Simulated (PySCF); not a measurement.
Species: C7H10Cl (doublet state).
Z-matrix (Å and degrees, GFN2-xTB geometry), rows numbered from 1:
```
Cl
C   1  1.7005
C   2  1.5099  1  123.54
C   3  1.5338  2  107.54  1  -144.63
C   4  1.5362  3  110.52  2   -63.11
C   5  1.5363  4  113.03  3    32.51
C   2  1.5099  1  123.67  3   115.28
C   7  1.5423  2   85.99  1  -105.49
H   3  1.0896  2  118.88  1   -15.70
H   4  1.0913  3  108.33  2    58.02
H   4  1.0917  3  110.20  2   175.84
H   5  1.0906  4  109.65  3   155.16
H   5  1.0912  4  108.72  3   -88.42
H   6  1.0915  5  109.35  4  -153.90
H   6  1.0910  5  110.39  4    87.52
H   7  1.0895  2  118.90  1    15.91
H   8  1.0877  3  117.45  2   144.46
H   8  1.0874  3  111.65  2   -87.17
```

The hyperfine couplings belong to this conformer and change with its torsions.

As a line formula: `Cl[C]1[C@@H]2CCC[C@H]1C2` [radical].

Method used: UKS B3LYP, pcH-1 on C Cl H, non-relativistic, mean-field spin-orbit, GIAO in PySCF. Geometry: GFN2-xTB; no solvent, vibrations or thermal averaging. Couplings are sensitive to structure, and on GFN2-xTB geometries they can be far from those on DFT ones. No stability test was run, so a lower SCF solution isn't excluded.

Question: Give the principal g shifts and their parts.

Answer: 
```json
{"Δg (ppt)": "relativistic mass correction", "1": "-0.19", "2": "-0.19", "3": "-0.19"}
{"Δg (ppt)": "gauge correction", "1": "0.00", "2": "0.03", "3": "0.02"}
{"Δg (ppt)": "orbital Zeeman/spin–orbit", "1": "-0.48", "2": "3.76", "3": "5.44"}
{"Δg (ppt)": "total", "1": "-0.67", "2": "3.61", "3": "5.27"}
```

So g = 2.00165, 2.00593, 2.00759 and g_iso = 2.00506; the tensor is rhombic: the two nearest values differ by 28 % of g3 − g1. Axes: g2 points within 12° of the Cl1–C2 bond.

Question: How much does each term add to the isotropic shift?

Answer: The orbital-Zeeman/spin–orbit term 2.91, the mass correction -0.19 and the gauge correction 0.02 ppt, for a total of 2.74 ppt. The orbital-Zeeman/spin–orbit term is the largest in size. The mass correction is the same along every axis, so the anisotropy comes from the other two: their spans along these axes are 0.03 (gauge) and 5.92 ppt (orbital Zeeman/spin–orbit).

Question: What effective moment and Curie constant follow for a powder?

Answer: With the mean of g² = 4.0203 and S(S+1) = 0.75: μ_eff = √(⟨g²⟩S(S+1)) = 1.736 μB and χT = 0.12505·⟨g²⟩·S(S+1) = 0.377 cm³ K/mol (cgs; spin-Hamiltonian part alone).

Question: In a frozen sample, at which fields do the three g values resonate at 9.5, 34, 94 and 263 GHz (hyperfine left aside), and which band first spreads them over more than twice a line width of 0.3 mT?

Answer: 
```csv
band,GHz,B(g3) mT,B(g2) mT,B(g1) mT,spread mT
X,9.5,338.09,338.37,339.10,1.00
Q,34.0,1210.02,1211.02,1213.61,3.59
W,94.0,3345.35,3348.12,3355.27,9.93
J,263.0,9359.85,9367.62,9387.62,27.77
```

The spread grows in proportion to the frequency. X band is the first where it exceeds 0.6 mT.

Largest spin populations (Mulliken): C2 (+0.87) and Cl1 (+0.09). No atom but C2 exceeds +0.15. The angles at C2 add up to 336.6°, so it is pyramidal.

The HOMO–LUMO gaps are 6.09 eV among the α and 6.12 eV among the β orbitals.

Time: 2.0 min wall (with the writing of density and orbital grids); peak memory 0.97 GiB. Hardware: Arm Neoverse V1, one thread, no GPU, shared host.
